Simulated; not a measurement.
`C[Si](C)(C)C[Si](C)(F)F` + H₂O → `C[Si](C)(C)O` + `C[Si](C)(F)F`  (formal hydrolysis of the Si–C bond)

Isolated molecules relaxed with PBE0-D4/def2-TZVP; ΔE leaves out vibrations. CBS: MP2 limit from def2 TZ/QZ plus the TZ coupled-cluster correction, frozen cores. This one scheme is used for every species. DFT in def2-TZVPP. HSE06 is defined as in plane-wave codes. One conformer a species, not always the lowest.

`C[Si](C)(C)C[Si](C)(F)F`:

Cartesian coordinates in Å:
```
C 1.761 1.387 0.631
Si 0.568 0.788 -0.680
C 1.464 0.624 -2.318
C -0.858 1.986 -0.862
C -0.093 -0.920 -0.207
Si -1.026 -1.095 1.367
C -1.646 -2.788 1.765
F -0.109 -0.607 2.582
F -2.279 -0.101 1.353
H 1.268 1.494 1.600
H 2.180 2.358 0.354
H 2.592 0.689 0.758
H 2.299 -0.078 -2.246
H 0.793 0.266 -3.104
H 1.868 1.589 -2.639
H -1.403 2.104 0.077
H -1.570 1.642 -1.617
H -0.495 2.971 -1.171
H 0.756 -1.614 -0.170
H -0.741 -1.270 -1.020
H -2.328 -3.145 0.989
H -0.819 -3.497 1.842
H -2.183 -2.786 2.716
```

H₂O:

Z-matrix (Å, degrees):
```
O
H 1 0.960
H 1 0.960 2 105.1
```

`C[Si](C)(C)O`:

Z-matrix (Å, degrees):
```
C
Si 1 1.870
H 1 1.093 2 111.0
H 1 1.094 2 111.5 3 -120.3
H 1 1.094 2 111.0 3 120.0
C 2 1.870 1 109.3 3 179.2
C 2 1.861 1 111.0 3 -58.1
O 2 1.660 1 110.3 3 57.6
H 6 1.093 2 111.0 1 -179.2
H 6 1.094 2 111.5 1 -58.9
H 6 1.094 2 111.0 1 60.8
H 7 1.093 2 111.1 1 -60.9
H 7 1.093 2 110.8 1 179.0
H 7 1.093 2 110.8 1 59.2
H 8 0.957 2 117.5 1 60.4
```

`C[Si](C)(F)F`:

Z-matrix (Å, degrees):
```
C
Si 1 1.845
H 1 1.092 2 110.5
H 1 1.093 2 110.9 3 -119.9
H 1 1.093 2 110.9 3 119.9
C 2 1.845 1 115.8 3 180.0
F 2 1.596 1 108.7 3 -57.4
F 2 1.596 1 108.7 3 57.4
H 6 1.092 2 110.5 1 -180.0
H 6 1.093 2 110.9 1 -60.1
H 6 1.093 2 110.9 1 60.1
```

CCSD(T)/CBS gives -0.91 eV.

**Question.** Another level gave -0.98 eV. Which?
A. revPBE-D4/def2-TZVPP
B. HSE06/def2-TZVPP
C. B2PLYP/def2-TZVPP
D. RPA@PBE/def2-TZVPP

**Answer.** B. HSE06 -0.98, B2PLYP -1.07, revPBE-D4 -0.81, RPA@PBE/def2-TZVPP -0.91 eV.

Largest T1 diagnostic among the species: 0.011.

Leaving LDA and LC-ωPBE aside and taking each functional with its dispersion term where it has one, the values spread over 0.26 eV, from B2PLYP to revPBE-D4. LDA lies +0.06 eV from PBE without D4. In def2-TZVPP, CCSD(T) changes the Hartree–Fock value by +0.31 eV (the triples alone add +0.04 eV) and MP2 changes it by +0.32 eV.

CCSD(T)/CBS has its own doubt, a few kJ/mol and more with outer-core shells, so smaller differences from it don't rank the levels.

Wall-clock times of runs on species here (3 to 23 atoms): revPBE-D4/def2-TZVPP single point (4 runs), 0.2 to 6.5 s each on 2 to 6 threads, plus one NVIDIA H100 GPU for one of the runs; PBE0-D4/def2-TZVPP single point (4 runs), 0.2 to 9 s each on 2 to 6 threads, plus one NVIDIA H100 GPU for one of the runs; PBE0-D4/def2-TZVP relaxation (4 runs), 0.8 to 29 s each on 2 to 6 threads, plus one NVIDIA H100 GPU for 2 of the runs; PBE0-D4/def2-TZVP vibrational analysis (3 runs), 0.8 s to 2 min each on 2 to 4 threads, plus one NVIDIA H100 GPU for one of the runs. The processor was Arm Neoverse V2 (where recorded). Some hosts and some GPUs were shared, so the times are rough. The program was a development build.
